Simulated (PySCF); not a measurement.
**Finite-field polarisability of At⁺ (astatine, charge +1)**

[Xe] 4f14 5d10 6s2 6p4, high-spin 3P determinant. Computed with PySCF 2.14 in def2-QZVPPD with the def2 core potential (60 electrons) (8s7p5d4f1g, 91 functions), with a scalar-relativistic core potential. Frozen: 5s2 5p6 5d10. Energy changes in a uniform field (μhartree):

```json
{"axis": "x", "F (au)": "0.003", "HF": "-102.352", "MP2": "-103.183", "CCSD": "-103.149", "CCSD(T)": "-103.306"}
{"axis": "x", "F (au)": "0.006", "HF": "-409.479", "MP2": "-412.806", "CCSD": "-412.670", "CCSD(T)": "-413.297"}
{"axis": "y", "F (au)": "0.0028", "HF": "-99.581", "MP2": "-100.222", "CCSD": "-99.983", "CCSD(T)": "-100.199"}
{"axis": "y", "F (au)": "0.0056", "HF": "-398.449", "MP2": "-401.016", "CCSD": "-400.056", "CCSD(T)": "-400.924"}
```

By symmetry the remaining axis equals x.

(1) Derive α along x at CCSD(T) from the two fields.

(2) And the mean polarisability at each level?

Spin-orbit coupling is strong in this species (close to jj coupling), so the high-spin LS determinant is a model state, not a physical level.

Results:

(1) With ΔE = −αF²/2 − γF⁴/24, α = −(16 ΔE(F) − ΔE(2F))/(6F²) = 22.96 bohr³.

(2) The components xx, yy, zz at CCSD(T) are 22.96, 25.56, 22.96, the third axis being equal by symmetry to one of the two computed. Means: HF 23.63, MP2 23.81, CCSD 23.78, CCSD(T) 23.82 bohr³.
